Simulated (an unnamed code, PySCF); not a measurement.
Molecule: BiCl, net charge 0, triplet state. 
Structure (B3LYP-D3(BJ)/def2-TZVP (unnamed code) minimum search):
SMILES: [Cl][Bi]
```xyz
2

Bi     0.0000     0.0000    -0.4184
Cl     0.0000     0.0000     2.0429
```
Charge 0, spin multiplicity 3.

Property: vertical ionisation energy (to the doublet state of charge +1; each state is the SCF solution reached for its spin), in eV. Frozen core in correlated methods unless marked; unrestricted references for open shells; no spin-orbit coupling. The frozen core is the preceding noble-gas configuration, with the filled d and f shells of earlier blocks. Past Kr the def2 sets carry scalar-relativistic core potentials. CBS marks a two-point X^-3 extrapolation of the correlation energy; Hartree-Fock from the larger set.

| level | program | vertical ionisation energy (eV) | minus last row |
|---|---|---|---|
| SVWN5/def2-TZVPD | unnamed code | 8.42 | -0.06 |
| PBE/def2-TZVPD | unnamed code | 8.27 | -0.21 |
| B3LYP/def2-TZVPD | unnamed code | 8.41 | -0.07 |
| PBE0/def2-TZVPD | unnamed code | 8.48 | 0.00 |
| CAM-B3LYP/def2-TZVPD | unnamed code | 8.53 | 0.05 |
| wB97M-V/def2-TZVPD | unnamed code | 8.47 | -0.01 |
| wB97X-V/def2-TZVPD | unnamed code | 8.43 | -0.05 |
| CCSD/def2-SVPD | unnamed code | 8.37 | -0.11 |
| CCSD/def2-TZVPPD | unnamed code | 8.43 | -0.05 |
| CCSD/def2-QZVPPD | unnamed code | 8.47 | -0.01 |
| CCSD/CBS(def2-TZVPPD,def2-QZVPPD) | unnamed code | 8.51 | 0.03 |
| CCSD(T)/def2-SVPD | unnamed code | 8.31 | -0.17 |
| CCSD(T)/def2-TZVPPD | unnamed code | 8.39 | -0.09 |
| CCSD(T)/def2-QZVPPD | unnamed code | 8.44 | -0.04 |
| CCSD(T)/CBS(def2-TZVPPD,def2-QZVPPD) | unnamed code | 8.48 | 0.00 |

For comparison, minus the highest occupied orbital energy (PySCF): 4.94 eV at BLYP/def2-TZVPD, 5.69 eV at TPSSh/def2-TZVPD, 5.28 eV at BP86/def2-TZVPD.
